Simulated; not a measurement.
Reactions of `CO[SiH2][SiH2]N`.

Program: an electronic-structure code. Geometries: PBE0-D4/def2-TZVP. ΔE: electronic, gas phase. CBS: MP2 limit from def2 TZ/QZ plus the TZ coupled-cluster correction, frozen cores. This one scheme is used for every species. DFT in def2-TZVPP. For Se outer-core shells are correlated without core-valence functions, which leaves a few kJ/mol of doubt a bond. Scalar relativity is left out up to krypton. Each species was taken in one conformer, which may not be the lowest.

| reaction | CCSD(T)/CBS(def2) (kJ/mol) |
| --- | --- |
| `CO[SiH2][SiH2]N` + H–F → `N[SiH2][SiH2]F` + CH₃OH | -37 |
| `CO[SiH2][SiH2]N` + CH₃NH₂ → `CN[SiH2]OC` + `N[SiH3]` | -81 |
| `CO[SiH2][SiH2]N` → `N[SiH2][SiH3]` + `C=O` | 185 |
| `CO[SiH2][SiH2]N` → `C[SiH2]O[SiH2]N` | ? |
| `CO[SiH2][SiH2]N` → `CO[SiH3]` + `N[SiH]` | 142 |
| `CO[SiH2][SiH2]N` + `O[SiH3]` → `N[SiH2]O[SiH3]` + `CO[SiH3]` | ? |
| `CO[SiH2][SiH2]N` + H₂Se → `N[SiH2][SiH2][SeH]` + CH₃OH | ? |
| `CO[SiH2][SiH2]N` + `C[SeH]` → `CO[SiH2][Se]C` + `N[SiH3]` | -85 |
| `CO[SiH2][SiH2]N` → `CO[SiH2]N` + `[SiH2]` | 199 |
| `CO[SiH2][SiH2]N` + H₂O → `CO[SiH2][SiH2]O` + NH₃ | -38 |

**Question.** Fill in the missing values. (An estimate is asked.)

**Answer.** The calculation gave: `CO[SiH2][SiH2]N` → `C[SiH2]O[SiH2]N`: -246.6 kJ/mol; `CO[SiH2][SiH2]N` + `O[SiH3]` → `N[SiH2]O[SiH3]` + `CO[SiH3]`: -140.5 kJ/mol; `CO[SiH2][SiH2]N` + H₂Se → `N[SiH2][SiH2][SeH]` + CH₃OH: +10.8 kJ/mol.

Largest T1 diagnostic: 0.015, for `C=O`.

Wall times of runs on species here (2 to 14 atoms): PBE0-D4/def2-TZVPP single point (23 runs), 0.15 to 7.5 s each on 2 to 4 threads, plus one NVIDIA H100 GPU for 3 of the runs; PBE0-D4/def2-TZVP vibrational analysis (15 runs), 0.8 s to 2.7 min each on 2 to 4 threads. They ran on various AMD EPYC, Arm Neoverse and Intel Xeon processors (where recorded). Some hosts and some GPUs were shared, and the program was a development build.
